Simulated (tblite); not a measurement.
Record of a relaxation.

Species: C3H7GeN3O.
SMILES with atom numbers: `[CH3:1][O:2][c:3]1[cH:4][n:5][n:6]([GeH3:7])[n:8]1` (hydrogens: H9, H10, H11 on C1; H12 on C4; H13, H14, H15 on Ge7)

Computed with GFN2-xTB (tblite), gas phase: L-BFGS steps from a force-field or distance-geometry start until the largest atomic force falls under 0.01 eV/Å. 7 of its 69 geometries are shown.

Step 0: E = -672.7739 eV, largest atomic force 2.704 eV/Å
```
atom  x, y, z in Å  |  force x, y, z in eV/Å
C1     -2.664   -0.845   -0.484    0.059   0.361  -1.324
O2     -2.314    0.473   -0.079    2.620  -0.611   0.274
C3     -0.919    0.643    0.114   -1.396  -1.794  -0.695
C4     -0.311    1.811    0.495    1.949  -0.393   0.283
N5      1.010    1.536    0.556    0.519   1.024   0.149
N6      1.217    0.265    0.197   -1.982   1.739   0.373
Ge7     2.899   -0.544    0.116    0.387  -0.098   0.005
N8      0.052   -0.287   -0.067   -1.387  -1.184  -0.480
H9     -1.947   -1.195   -1.264   -0.350   0.178   0.406
H10    -2.632   -1.574    0.324   -0.246   0.205   0.138
H11    -3.660   -0.747   -0.982    0.605  -0.217   0.698
H12    -0.781    2.733    0.733    0.299   0.300   0.086
H13     3.908    0.603   -0.124   -0.588  -0.455   0.085
H14     2.914   -1.613   -1.016   -0.201   0.609   0.505
H15     3.225   -1.252    1.458   -0.289   0.335  -0.502
```

Step 11: E = -673.3121 eV, largest atomic force 0.132 eV/Å
```
atom  x, y, z in Å  |  force x, y, z in eV/Å
C1     -2.621   -0.857   -0.519    0.054   0.070  -0.001
O2     -2.197    0.425   -0.093    0.034   0.010   0.070
C3     -0.885    0.579    0.110    0.042   0.006  -0.074
C4     -0.242    1.771    0.507   -0.115   0.040   0.033
N5      1.052    1.536    0.545   -0.038  -0.062  -0.061
N6      1.196    0.277    0.186    0.040  -0.059   0.045
Ge7     2.848   -0.512    0.131    0.031  -0.031  -0.021
N8      0.049   -0.342   -0.079    0.064  -0.003  -0.017
H9     -1.954   -1.243   -1.294   -0.025  -0.012  -0.002
H10    -2.635   -1.561    0.321   -0.024   0.071  -0.079
H11    -3.624   -0.707   -0.919    0.025  -0.115   0.060
H12    -0.672    2.720    0.739   -0.012   0.082   0.029
H13     3.785    0.611   -0.118   -0.016   0.036   0.021
H14     2.789   -1.502   -0.977   -0.034  -0.035  -0.032
H15     3.108   -1.187    1.437   -0.027   0.002   0.028
```

Step 23: E = -673.3178 eV, largest atomic force 0.067 eV/Å
```
atom  x, y, z in Å  |  force x, y, z in eV/Å
C1     -2.609   -0.856   -0.517    0.028   0.014  -0.021
O2     -2.194    0.430   -0.099   -0.032   0.030   0.024
C3     -0.881    0.589    0.094   -0.029  -0.014   0.022
C4     -0.243    1.777    0.508    0.005  -0.005  -0.029
N5      1.052    1.535    0.549   -0.006   0.019   0.014
N6      1.198    0.277    0.188   -0.021   0.022  -0.012
Ge7     2.842   -0.522    0.125    0.000   0.003   0.018
N8      0.052   -0.334   -0.094   -0.028  -0.006  -0.009
H9     -1.953   -1.228   -1.305    0.011  -0.056  -0.036
H10    -2.598   -1.559    0.320    0.031   0.019  -0.007
H11    -3.625   -0.743   -0.894    0.014   0.013   0.038
H12    -0.665    2.730    0.745    0.010  -0.017   0.002
H13     3.768    0.616   -0.099    0.024   0.001  -0.019
H14     2.765   -1.514   -0.981   -0.001   0.007  -0.010
H15     3.086   -1.190    1.438   -0.006  -0.028   0.024
```

Step 34: E = -673.3232 eV, largest atomic force 0.059 eV/Å
```
atom  x, y, z in Å  |  force x, y, z in eV/Å
C1     -2.575   -0.862   -0.517    0.006   0.018   0.012
O2     -2.202    0.447   -0.130    0.017  -0.006   0.000
C3     -0.891    0.616    0.075    0.003   0.003   0.022
C4     -0.248    1.798    0.503   -0.025  -0.013  -0.016
N5      1.045    1.547    0.548   -0.025   0.008   0.024
N6      1.185    0.291    0.177    0.007   0.020   0.005
Ge7     2.817   -0.538    0.138   -0.007   0.005  -0.017
N8      0.037   -0.311   -0.114    0.016   0.026   0.004
H9     -1.962   -1.205   -1.355   -0.029   0.000   0.014
H10    -2.450   -1.554    0.320   -0.001  -0.016  -0.040
H11    -3.622   -0.808   -0.809    0.009   0.007   0.020
H12    -0.666    2.749    0.759    0.020  -0.041  -0.037
H13     3.768    0.581   -0.081    0.020  -0.005   0.020
H14     2.732   -1.512   -0.983   -0.002  -0.014  -0.007
H15     3.028   -1.230    1.446   -0.008   0.009  -0.005
```

Step 45: E = -673.3271 eV, largest atomic force 0.039 eV/Å
```
atom  x, y, z in Å  |  force x, y, z in eV/Å
C1     -2.560   -0.870   -0.518   -0.002   0.006   0.010
O2     -2.195    0.442   -0.135    0.014  -0.017   0.000
C3     -0.886    0.624    0.069    0.005   0.005   0.006
C4     -0.257    1.812    0.496   -0.014  -0.001  -0.018
N5      1.039    1.574    0.555   -0.011   0.000  -0.024
N6      1.193    0.320    0.186    0.004   0.003  -0.018
Ge7     2.806   -0.545    0.140   -0.013   0.006   0.010
N8      0.052   -0.294   -0.113    0.009   0.013   0.002
H9     -2.014   -1.183   -1.411   -0.005   0.027   0.007
H10    -2.346   -1.577    0.289   -0.004  -0.007  -0.013
H11    -3.628   -0.838   -0.718   -0.010  -0.008   0.003
H12    -0.686    2.762    0.734    0.014  -0.016   0.002
H13     3.808    0.534   -0.050   -0.001   0.012   0.011
H14     2.704   -1.506   -0.992   -0.012   0.005   0.008
H15     2.966   -1.250    1.447    0.025  -0.027   0.012
```

Step 57: E = -673.3289 eV, largest atomic force 0.029 eV/Å
```
atom  x, y, z in Å  |  force x, y, z in eV/Å
C1     -2.554   -0.874   -0.516    0.003  -0.016  -0.005
O2     -2.193    0.435   -0.119   -0.011  -0.002  -0.002
C3     -0.883    0.627    0.069   -0.007  -0.023  -0.003
C4     -0.259    1.823    0.480   -0.001  -0.005   0.002
N5      1.039    1.594    0.534   -0.003   0.003  -0.001
N6      1.199    0.339    0.176   -0.007   0.001   0.001
Ge7     2.799   -0.549    0.152    0.000   0.006   0.003
N8      0.061   -0.285   -0.112   -0.004  -0.022  -0.001
H9     -2.054   -1.151   -1.446    0.000   0.023  -0.010
H10    -2.281   -1.600    0.254   -0.008   0.002   0.011
H11    -3.634   -0.861   -0.657    0.024   0.011   0.012
H12    -0.695    2.769    0.717    0.009   0.022  -0.002
H13     3.821    0.515   -0.014    0.003   0.013  -0.001
H14     2.682   -1.495   -0.990    0.011  -0.010  -0.011
H15     2.946   -1.278    1.449   -0.008  -0.004   0.005
```

Step 68: E = -673.3300 eV, largest atomic force 0.009 eV/Å
```
atom  x, y, z in Å  |  force x, y, z in eV/Å
C1     -2.557   -0.872   -0.513   -0.002  -0.001   0.001
O2     -2.198    0.428   -0.088   -0.002   0.003  -0.003
C3     -0.887    0.621    0.083    0.000  -0.001  -0.004
C4     -0.255    1.823    0.467    0.002  -0.001  -0.002
N5      1.042    1.591    0.509    0.002  -0.001   0.003
N6      1.196    0.330    0.169    0.001  -0.001   0.001
Ge7     2.801   -0.549    0.155    0.002  -0.001   0.002
N8      0.053   -0.296   -0.093    0.000  -0.002  -0.004
H9     -2.071   -1.115   -1.462   -0.008  -0.003   0.001
H10    -2.264   -1.618    0.230   -0.002   0.005   0.001
H11    -3.639   -0.863   -0.633    0.006   0.001   0.004
H12    -0.682    2.777    0.690   -0.003  -0.002   0.000
H13     3.813    0.529    0.010   -0.003   0.003   0.003
H14     2.715   -1.491   -0.995    0.005   0.003  -0.001
H15     2.930   -1.287    1.449    0.001  -0.002  -0.001
```

Problem. Summarise the path.

Solution. The energy falls by 12.82 kcal/mol from step 0 to step 68; nine tenths of that is first reached at step 7. It falls at every step. The largest force goes from 2.704 to 0.009 eV/Å. Among the bonds O2–C3 changes most, from 1.418 to 1.336 Å; the atoms move by 0.199 Å rms after alignment.

Problem. Follow the three bonds and two angles with the largest change from start to end.

Solution. 
```csv
step,E above end (kcal/mol),largest force (eV/Å),O2–C3 (Å),Ge7–H14 (Å),Ge7–H13 (Å),Ge7–N6–N8 (°),N5–N6–N8 (°)
0,12.82,2.704,1.418,1.556,1.546,127.3,108.4
3,3.17,0.532,1.336,1.520,1.510,124.4,113.4
6,1.31,0.250,1.335,1.486,1.481,124.3,113.3
9,0.70,0.331,1.340,1.487,1.484,124.4,113.9
12,0.37,0.110,1.335,1.487,1.485,124.9,113.8
15,0.33,0.036,1.336,1.489,1.486,124.8,113.7
18,0.32,0.043,1.336,1.489,1.486,124.6,113.8
21,0.30,0.059,1.336,1.489,1.485,124.6,113.7
24,0.27,0.057,1.337,1.488,1.484,124.5,113.8
27,0.22,0.082,1.336,1.489,1.485,124.4,113.8
30,0.19,0.043,1.336,1.489,1.486,124.4,113.7
33,0.17,0.059,1.337,1.488,1.485,124.2,113.7
35,0.15,0.042,1.337,1.488,1.485,123.9,113.7
38,0.13,0.073,1.336,1.488,1.485,123.4,113.7
41,0.09,0.057,1.337,1.489,1.486,122.2,113.7
44,0.07,0.047,1.337,1.489,1.485,122.1,113.8
47,0.06,0.033,1.336,1.489,1.486,122.0,113.7
50,0.04,0.036,1.336,1.489,1.487,121.3,113.7
53,0.03,0.016,1.337,1.488,1.486,121.2,113.7
56,0.03,0.023,1.337,1.487,1.485,121.2,113.7
59,0.02,0.040,1.336,1.489,1.486,121.1,113.8
62,0.01,0.033,1.336,1.490,1.485,121.2,113.8
65,0.00,0.027,1.336,1.488,1.485,121.6,113.7
68,0.00,0.009,1.336,1.489,1.485,121.8,113.7
```
